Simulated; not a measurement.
Charge is removed step by step from the 4d level of Pa54+, starting from [Kr] 4d1. All-electron calculation, scalar-relativistic Kohn-Sham, PBE, spin-unpolarised, spherical densities, finite nucleus; Fermi nuclear charge, rms radius 5.6995 fm. Program: a radial shooting solver on a logarithmic mesh with Libxc functionals.

removed (e),E - E(0) (eV),eigenvalue (eV),E minus straight line (eV)
0,0.000,-3128.4,0.000
0.1,313.02,-3135.9,-3.389
0.2,626.79,-3143.4,-6.027
0.3,941.32,-3151.0,-7.912
0.4,1256.6,-3158.5,-9.044
0.5,1572.6,-3166.0,-9.423
0.6,1889.4,-3173.6,-9.048
0.7,2207.0,-3181.1,-7.918
0.8,2525.2,-3188.7,-6.034
0.9,2844.3,-3196.2,-3.395
1,3164.1,-3203.8,0.000

Removing the whole electron costs 3164.1 eV by Delta-SCF, against 3128.4 eV from minus the eigenvalue at the starting occupation. Slater's transition state (half an electron removed) gives 3166.0 eV. Integrating minus the eigenvalue over the occupation (Janak's theorem) gives 3166.0 eV. In this scalar-relativistic scheme the density is built from large components alone, so the theorem holds only approximately. The mean slope of the eigenvalue, de/dn, is 75.4 eV per electron. Ionisation energy of Pa54+ in the NIST Atomic Spectra Database: 3193 eV (theoretical).

Beside tabulated values, note that spin-unpolarised runs miss the spin-polarisation part of the exchange energy of open shells, and scalar-relativistic runs lack spin-orbit coupling.

Cost: 11 timed runs behind this took 0.1 to 0.11 s of wall time each (median 0.11 s), on one thread (processor not recorded).
